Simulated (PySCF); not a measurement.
Here is a job for PySCF.
```python
from pyscf import gto, scf

mol = gto.M(
    atom='''
N    -0.000000   -0.000000   -1.018028
S     0.000000    0.000000    2.201486
''',
    basis='def2-sv(p)',
    charge=0,
    spin=1,
    verbose=5,
)

mf = scf.UHF(mol)
mf.kernel()
mo_i, mo_e, stable_i, stable_e = mf.stability(internal=True, external=True, return_status=True, nroots=6, tol=1e-6)
print('internally stable:', stable_i, ' externally stable:', stable_e)
if not stable_i:
    umf = mf.copy()
    umf.scf_summary = {}
    umf.kernel(umf.make_rdm1(mo_i, mf.mo_occ))
mf.analyze()
```

Question: What does the first SCF of this run, before any instability is followed, give for the dipole moment, nuclear repulsion energy, total energy, number of basis functions, <S^2>, HOMO energy?

Answer: 
- dipole moment = 0.11 D
- nuclear repulsion energy = 18.4089 Eh
- total energy = -451.7005 Eh
- number of basis functions = 32
- <S^2> = 2.762
- HOMO energy = -9.96 eV

These values belong to the state on which the first SCF converged, at a strongly stretched N–S bond. It isn't the lowest: the stability analysis finds it internally unstable, and following the instability leads to a UHF solution at -451.7030 Eh with <S^2> = 2.748. Both solutions are heavily spin-contaminated for a doublet.
